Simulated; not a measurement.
Program: an electronic-structure code.

Input:

```yaml
crystal:
  periodic: [false, false, false]
  atoms:
    - { symbol: B, position_ang: [0.27934, 0.16837, -0.260355] }
    - { symbol: O, position_ang: [-0.070725, 0.447528, 1.008099] }
    - { symbol: H, position_ang: [-0.953196, 0.370109, 1.40467] }
    - { symbol: Cl, position_ang: [1.783255, -0.186654, -0.899819] }
    - { symbol: O, position_ang: [-0.8055, 0.037274, -1.046205] }
    - { symbol: H, position_ang: [-1.588001, 0.444405, -1.362096] }
basis:
  gaussian: { orbitals: def2-SVP }
hamiltonian:
  xc: b3lyp
md:
  timestep: 0.5
  n_steps: 25
  ensemble: nve
  temperature: 200.0
  initial_velocities: maxwell_boltzmann
  seed: 588242
  masses: [{ species: H, mass: 2.014 }]
  dt: 0.5
```

Launched with:

```bash
$ dft run input.yaml --threads 1 --pin off --max-ram 2048MiB --backend cpu --events-out ev --progress --plain --runs-dir out
```

Task: Does this input run?

Result: The program refused the input.

```
Error: YAML parse error: error: line 22 column 3: unknown field `dt`, expected one of timestep, n_steps, ensemble, temperature, temperature_schedule, friction, pressure, stress_2d, fix_cell, beads, quantum_up_to, nose_hoover, initial_velocities, initial_site_velocities, seed, constraints, density_extrapolation, masses
  --> <input>:22:3
   |
20 |   seed: 588242
21 |   masses: [{ species: H, mass: 2.014 }]
22 |   dt: 0.5
   |   ^ unknown field `dt`, expected one of timestep, n_steps, ensemble, temperature, temperature_schedule, friction, pressure, stress_2d, fix_cell, beads, quantum_up_to, nose_hoover, initial_velocities, initial_site_velocities, seed, constraints, density_extrapolation, masses
```

Cost: the B3LYP/def2-SVP dynamics run behind this (6 atoms in its input) lasted 0.07 s of wall time on one thread of AMD EPYC 7R43 (Zen 3). The host was shared with other jobs. The program was a development build.
